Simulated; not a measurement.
Reactions of `C[Te][AsH]O`.

Gas-phase electronic energies from the program, PBE0-D4/def2-TZVP geometries. CCSD(T)/CBS adds triple-zeta CCSD(T) − MP2 to the extrapolated MP2 energy (def2 sets, frozen cores). This one scheme is used for every species, atoms too. Functionals use def2-TZVPP. B3LYP here is the variant with VWN-RPA as its local correlation; programs differ in this. No spin–orbit coupling; open shells (•) take unrestricted orbitals. Spin–orbit coupling would lower the free atoms: a little for C, O; strongly for Te. Elements past krypton have def2 core potentials. Bonds to As, Ge, Te are less sure, by a few kJ/mol each and by 10 to 20 or more in all where they break to atoms, as the def2 sets lack core-valence functions. Scalar relativity is left out up to krypton. One conformer a species, not always the lowest.

```tsv
reaction	B3LYP-D4 (kJ/mol)
`C[Te][AsH]O` + `C=CF` → `C=C(F)[Te]C` + `O[AsH2]`	108
`C[Te][AsH]O` + `OB(O)[SiH3]` → `C[Te]B(O)O` + `O[AsH][SiH3]`	-16
`C[Te][AsH]O` + `CC[SiH3]` → `O[AsH][SiH3]` + `CC[Te]C`	77
`C[Te][AsH]O` + GeH₄ → `O[AsH2]` + `C[Te][GeH3]`	13
`C[Te][AsH]O` + `C[SiH2][SiH](O)F` → `C[Te][SiH](O)F` + `C[SiH2][AsH]O`	-15
`C[Te][AsH]O` + `O[SiH2]F` → `C[Te][SiH](O)F` + `O[AsH2]`	22
`C[Te][AsH]O` + `CC(=N)N` → `N[AsH]O` + `C[Te]C(C)=N`	84
`C[Te][AsH]O` → As• + C• + 5 H• + O• + Te•	2825
`C[Te][AsH]O` + `CN[SiH2][SiH3]` → `C[Te][SiH2][SiH3]` + `CN[AsH]O`	41
`C[Te][AsH]O` + `FC(F)F` → `C[Te]C(F)(F)F` + `O[AsH2]`	126
```

Give the CCSD(T)/CBS values in the same order. (An estimate is asked.)

The calculation gave: 102, -25, 69, 8, -23, 17, 72, 2831, 30, 125 kJ/mol.

Largest T1 diagnostic: 0.014, for `OB(O)[SiH3]`.

Wall-clock times of runs on species here (5 to 13 atoms): PBE0-D4/def2-TZVPP single point (23 runs), 0.65 to 19 s each; B3LYP-D4/def2-TZVPP single point (23 runs), 0.85 to 29 s each; PBE0-D4/def2-TZVP relaxation (23 runs), 2.5 s to 2.2 min each; PBE0-D4/def2-TZVP vibrational analysis (17 runs), 11 s to 4.6 min each; CCSD(T)/def2-TZVPP single point (23 runs), 2.8 s to 16 min each. They ran on 2 to 4 threads of various AMD EPYC and Arm Neoverse processors (where recorded). Some hosts were shared, and the program was a development build.
